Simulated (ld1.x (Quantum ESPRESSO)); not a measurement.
**Au: TM pseudisation with PBE, scalar-relativistic reference atom.**

ld1.x (Quantum ESPRESSO) 7.5 was run on this input:

```
&input
   title='Au', zed=79., rel=1, dft='PBE', iswitch=3,
   config='[Xe] 4f14 5d10 6s0.75 6p0.25',
   nld=3, rlderiv=4.30, eminld=-3.0, emaxld=5.0, deld=0.02
 /
 &inputp
   pseudotype=2, tm=.true., lloc=1,
   nlcc=.true., rcore=1.15,
   file_pseudopw='Au.UPF', file_wfcaegen='ae.wfc', file_wfcncgen='nc.wfc', file_beta='beta', file_chi='chi'
 /
3
6S  1  0   0.75   0.00  2.10  2.10  0.0
5D  3  2  10.00   0.00  1.60  1.60  0.0
6P  2  1   0.25   0.00  3.95  3.95  0.0
 &test
   configts(1)='5d10 6s0.75 6p0.25'
 /
```

Command:

```bash
ld1.x < Au.in > Au.out
```

Output (shortened: banner, matrices, multipoles, cross overlaps and the repeated all-electron block are left out):

```
Program LD1 v.7.5
     --------------------------- All-electron run ----------------------------

     Au
     scalar relativistic calculation

     atomic number is 79.00
     dft =PBE   lsd =0 sic =0 latt =0  beta=0.20 tr2=1.0E-14
     Exchange-correlation= PBE
                           (   1   4   3   4   0   0   0)
     mesh =1279 r(mesh) = 100.03820 a.u. xmin = -7.00 dx = 0.01250
     1 Ry =  13.60569312 eV, c = 137.03599908

     n l     nl                  e(Ry)          e(Ha)          e(eV)
     1 0     1S 1( 2.00)     -5937.8959     -2968.9479    -80789.1890
     2 0     2S 1( 2.00)     -1047.6887      -523.8444    -14254.5312
     2 1     2P 1( 6.00)      -905.5796      -452.7898    -12321.0384
     3 0     3S 1( 2.00)      -247.3141      -123.6571     -3364.8803
     3 1     3P 1( 6.00)      -206.1039      -103.0520     -2804.1867
     4 0     4S 1( 2.00)       -53.7144       -26.8572      -730.8217
     4 1     4P 1( 6.00)       -40.2046       -20.1023      -547.0118
     3 2     3D 1(10.00)      -162.1309       -81.0655     -2205.9034
     5 0     5S 1( 2.00)        -8.0100        -4.0050      -108.9817
     5 1     5P 1( 6.00)        -4.4396        -2.2198       -60.4033
     4 2     4D 1(10.00)       -23.9975       -11.9987      -326.5020
     4 3     4F 1(14.00)        -6.0068        -3.0034       -81.7267
     5 2     5D 1(10.00)        -0.5496        -0.2748        -7.4773
     6 0     6S 1( 0.75)        -0.4572        -0.2286        -6.2199
     6 1     6P 1( 0.25)        -0.0821        -0.0410        -1.1169

     final scf error:  5.3E-15 reached in  34 iterations

     Etot =  -38023.658282 Ry,  -19011.829141 Ha, -517338.226001 eV

     Ekin =   42555.781229 Ry,   21277.890615 Ha,  579000.900014 eV
     Encl =  -94623.832371 Ry,  -47311.916186 Ha,-1287422.825367 eV
     Eh   =   14768.922600 Ry,    7384.461300 Ha,  200941.428653 eV
     Exc  =    -724.529740 Ry,    -362.264870 Ha,   -9857.729301 eV

     normalization and overlap integrals

     s(1S/1S) =  1.000000  <r> =   0.0169  <r2> =    0.0004  r(max) =   0.0104
     s(2S/2S) =  1.000000  <r> =   0.0711  <r2> =    0.0060  r(max) =   0.0604
     s(2P/2P) =  1.000000  <r> =   0.0642  <r2> =    0.0050  r(max) =   0.0501
     s(3S/3S) =  1.000000  <r> =   0.1838  <r2> =    0.0386  r(max) =   0.1704
     s(3P/3P) =  1.000000  <r> =   0.1851  <r2> =    0.0397  r(max) =   0.1683
     s(4S/4S) =  1.000000  <r> =   0.4070  <r2> =    0.1869  r(max) =   0.3841
     s(4P/4P) =  1.000000  <r> =   0.4335  <r2> =    0.2136  r(max) =   0.4038
     s(3D/3D) =  1.000000  <r> =   0.1677  <r2> =    0.0329  r(max) =   0.1378
     s(5S/5S) =  1.000000  <r> =   0.9271  <r2> =    0.9646  r(max) =   0.8441
     s(5P/5P) =  1.000000  <r> =   1.0732  <r2> =    1.3040  r(max) =   0.9565
     s(4D/4D) =  1.000000  <r> =   0.4584  <r2> =    0.2428  r(max) =   0.4088
     s(4F/4F) =  1.000000  <r> =   0.4987  <r2> =    0.3015  r(max) =   0.3746
     s(5D/5D) =  1.000000  <r> =   1.6122  <r2> =    3.1484  r(max) =   1.2129
     s(6S/6S) =  1.000000  <r> =   2.8415  <r2> =    9.3301  r(max) =   2.2946
     s(6P/6P) =  1.000000  <r> =   5.0780  <r2> =   31.5222  r(max) =   3.5986

     ------------------------ End of All-electron run ------------------------

     --------------------- Generating NC pseudopotential ---------------------

      Generating local pot.: lloc=1, matching radius rcloc =   3.9500

      Computing core charge for nlcc:

       r > 1.15 : true rho core
       r < 1.15 : rho core = a sin(br)/r    a=  14.91  b=   2.23

      Integrated core pseudo-charge :  11.01

      Wfc   6S  rcut= 2.076  Using Troullier-Martins method

      Wfc   5D  rcut= 1.617  Using Troullier-Martins method

     ------------------- End of pseudopotential generation -------------------

     Computing logarithmic derivative in   4.31381
     Computing logarithmic derivative in   4.31381
     Computing the partial wave expansion
     R is outside the sphere for l=    0 j= 0.00
       no projector for channel:   1
     R is outside the sphere for l=    2 j= 0.00

     ---------------------- Testing the pseudopotential ----------------------

     Au
     scalar relativistic calculation

     atomic number is 79.00   valence charge is 11.00
     dft =PBE   lsd =0 sic =0 latt =0  beta=0.20 tr2=1.0E-14
     mesh =1279 r(mesh) = 100.03820 xmin = -7.00 dx = 0.01250

     n l     nl             e AE (Ry)        e PS (Ry)    De AE-PS (Ry)
     3 2     5D   1(10.00)       -0.54957       -0.54958        0.00000
     1 0     6S   1( 0.75)       -0.45715       -0.45716        0.00000
     2 1     6P   1( 0.25)       -0.08209       -0.08209        0.00001

     eps = 6.8E-15  iter =  6

     Etot =  -38023.658282 Ry,  -19011.829141 Ha, -517338.226001 eV
     Etotps =   -85.570443 Ry,     -42.785221 Ha,   -1164.245185 eV

     Ekin =      49.546569 Ry,      24.773285 Ha,     674.115419 eV
     Encl =    -117.978715 Ry,     -58.989358 Ha,   -1605.182193 eV
     Ehrt =      63.643426 Ry,      31.821713 Ha,     865.912924 eV
     Ecxc =     -32.560583 Ry,     -16.280291 Ha,    -443.009298 eV
     (Ecc =     -17.831372 Ry,      -8.915686 Ha,    -242.608176 eV)
     Epseu=     -48.221140 Ry,     -24.110570 Ha,    -656.082036 eV

     ---------------------- End of pseudopotential test ----------------------
```

Generation and configuration tests took about 2 s on one core of a shared server CPU.
